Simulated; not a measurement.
Values are calculated unless marked as measured or tabulated.
Species: Np0.375+. Configuration: [Rn] 5f4 6d1 7s1.625 (fractional occupations, a model configuration). Level of theory: Dirac Kohn-Sham, BLYP, spin-unpolarised, spherical densities, point nucleus; open shells fill j = l - 1/2 first (a radial shooting solver on a logarithmic mesh with Libxc functionals).

Unscreened Slater integrals over Kohn-Sham orbitals (hartree). Large and small components are both included. Empty in this configuration: 5f7/2.

integral,value
"F0(6d3/2,6d3/2)",0.29955
"F2(6d3/2,6d3/2)",0.15299
"F0(6d3/2,7s1/2)",0.25491
"G2(6d3/2,7s1/2)",0.098756
"F0(6d3/2,5f5/2)",0.37595
"F2(6d3/2,5f5/2)",0.12295
"G1(6d3/2,5f5/2)",0.082490
"G3(6d3/2,5f5/2)",0.057994
"F0(6d3/2,6p3/2)",0.35945
"F2(6d3/2,6p3/2)",0.16457
"G1(6d3/2,6p3/2)",0.18209
"G3(6d3/2,6p3/2)",0.11254
"F0(6d3/2,5f7/2)",0.37379
"F2(6d3/2,5f7/2)",0.12557
"G3(6d3/2,5f7/2)",0.061575
"G5(6d3/2,5f7/2)",0.045046
"F0(7s1/2,7s1/2)",0.23117
"F0(7s1/2,5f5/2)",0.29125
"G3(7s1/2,5f5/2)",0.019966
"F0(7s1/2,6p3/2)",0.28312
"G1(7s1/2,6p3/2)",0.032811
"F0(7s1/2,5f7/2)",0.29022
"G3(7s1/2,5f7/2)",0.021641
"F0(5f5/2,5f5/2)",0.65682
"F2(5f5/2,5f5/2)",0.31913
"F4(5f5/2,5f5/2)",0.20578
"F0(5f5/2,6p3/2)",0.53845
"F2(5f5/2,6p3/2)",0.24030
"G2(5f5/2,6p3/2)",0.16603
"G4(5f5/2,6p3/2)",0.12074
"F0(5f5/2,5f7/2)",0.64595
"F2(5f5/2,5f7/2)",0.31295
"F4(5f5/2,5f7/2)",0.20154
"G2(5f5/2,5f7/2)",0.31260
"G4(5f5/2,5f7/2)",0.20136
"G6(5f5/2,5f7/2)",0.14683
"F0(6p3/2,6p3/2)",0.48435
"F2(6p3/2,6p3/2)",0.26383
"F0(6p3/2,5f7/2)",0.53269
"F2(6p3/2,5f7/2)",0.24073
"G2(6p3/2,5f7/2)",0.17077
"G4(6p3/2,5f7/2)",0.12344
"F0(5f7/2,5f7/2)",0.63551
"F2(5f7/2,5f7/2)",0.30727
"F4(5f7/2,5f7/2)",0.19768
"F6(5f7/2,5f7/2)",0.14406

The run behind this took 0.22 s of wall time on one thread of Arm Neoverse V2. The host was shared, so the time is rough.
